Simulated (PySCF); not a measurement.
Species: Nb(NMe)(OH)3, CH₆NNbO₃ (singlet state).
Bonds: Nb1–N2, Nb1–O7, Nb1–O9, Nb1–O11, N2–C3. Hydrogens: H4, H5, H6 on C3; H8 on O7; H10 on O9; H12 on O11.

Computed, not measured: PySCF 2.14.0, PBE0-D3(BJ)/def2-SVP geometry optimisation, gas phase, def2 core potentials past Kr.

(1) List the bond lengths, angles and torsions at this level.

## Answers

(1) 
```json
{"bond": "Nb1–N2", "length (Å)": "1.748"}
{"bond": "Nb1–O7", "length (Å)": "1.922"}
{"bond": "Nb1–O9, Nb1–O11", "length (Å)": "1.905"}
{"bond": "N2–C3", "length (Å)": "1.417"}
{"bond": "C3–H4, C3–H5, C3–H6", "length (Å)": "1.105"}
{"bond": "O7–H8, O9–H10, O11–H12", "length (Å)": "0.961"}
```

Bonds in one row agree within 0.01 Å and their mean is given. A selection of angles:
```json
{"angle": "N2–Nb1–O7", "degrees": "105.4"}
{"angle": "N2–Nb1–O9", "degrees": "109.8"}
{"angle": "O7–Nb1–O9", "degrees": "111.1"}
{"angle": "O9–Nb1–O11", "degrees": "109.3"}
{"angle": "Nb1–N2–C3", "degrees": "178.0"}
{"angle": "N2–C3–H4", "degrees": "111.3"}
{"angle": "H4–C3–H5", "degrees": "107.3"}
{"angle": "Nb1–O7–H8", "degrees": "124.0"}
{"angle": "Nb1–O9–H10", "degrees": "133.2"}
```

Dihedral angles: H8–O7–Nb1–N2 -179° (antiperiplanar); H10–O9–Nb1–N2 3° (synperiplanar); H12–O11–Nb1–N2 -5° (synperiplanar). The mirror-image conformer, all signs reversed, is as good.

O7 (oxygen bonded to Nb and H) is bent (angle 124.0°). Nb1 (niobium bonded to N and 3 O) is distorted tetrahedral (angles from 105.4° to 111.5°).

Point group: near Cs, missed by 0.09 Å at most; the miss may be what the optimiser left on a soft mode. No frequency check. Torsions: N2–Nb1–O7–H -179°, N2–Nb1–O9–H 3°, N2–Nb1–O11–H -5°.

Run time: the PBE0-D3(BJ)/def2-SVP geometry optimisation behind this (12 atoms in its input) took 1.7 min of wall time on one thread of Arm Neoverse V1, with a peak memory of 0.49 GiB. The host was shared with other jobs.
